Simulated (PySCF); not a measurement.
A species of formula C6H8O2 has this rotational fingerprint, computed with B3LYP/def2-SVPD in PySCF (dipole) on a GFN2-xTB geometry, gas phase:

```
Rotational constants : A = 5217, B = 902.5, C = 827.0 MHz
Dipole components    : |μa| = 2.04 D, |μb| = 0.05 D, |μc| = 0.90 D
Inertial defect      : -45.77 u·Å²
κ                    : -0.97
```

Question: Which structure is it? (One computed conformer of each.)
A. `[CH3:1][CH:2]1[C:3](=[O:4])[CH2:5][CH2:6][C:7]1=[O:8]` with C1–C2–C3–O4 38°, C2–C3–C5–C6 11°, C3–C5–C6–C7 -1°, C5–C6–C7–O8 171°
B. `[CH2:1]=[C:2]=[C:3]([CH3:4])[C:5](=[O:6])[O:7][CH3:8]` with C2–C3–C5–O6 -179°, C3–C5–O7–C8 180°
C. `[CH2:1]=[CH:2][CH2:3]/[CH:4]=[CH:5]\[O:6][CH:7]=[O:8]` with C1–C2–C3–C4 -118°, C2–C3–C4–C5 115°, C4–C5–O6–C7 -178°, C5–O6–C7–O8 0°

Answer: C. It is C=CC/C=C\OC=O, a near-prolate asymmetric top, point group C1. The candidates at the same level (rigid rotor, commonest isotopes):

| SMILES | A (MHz) | B (MHz) | C (MHz) | μa (D) | μb (D) | μc (D) | Δ (u·Å²) | point group | rotor |
| --- | --- | --- | --- | --- | --- | --- | --- | --- | --- |
| C=CC/C=C\OC=O | 5217 | 902.5 | 827.0 | 2.04 | 0.05 | 0.90 | -45.77 | C1 | near-prolate asymmetric top |
| C=C=C(C)C(=O)OC | 2911 | 1663 | 1081 | 0.97 | 1.90 | 0.02 | -9.69 | near Cs | asymmetric top |
| CC1C(=O)CCC1=O | 3017 | 2102 | 1306 | 0.01 | 1.85 | 0.67 | -20.86 | – | asymmetric top |

`C=C=C(C)C(=O)OC` has B 84 % too high; `CC1C(=O)CCC1=O` has B 133 % too high. No structure here is proved a minimum.

Timing: 3 timed runs behind this (TDDFT B3LYP/def2-SVPD; inputs of 16 atoms) took 41 to 84 s of wall time each, on one thread of Arm Neoverse N1 (where recorded). Some hosts were shared with other jobs.
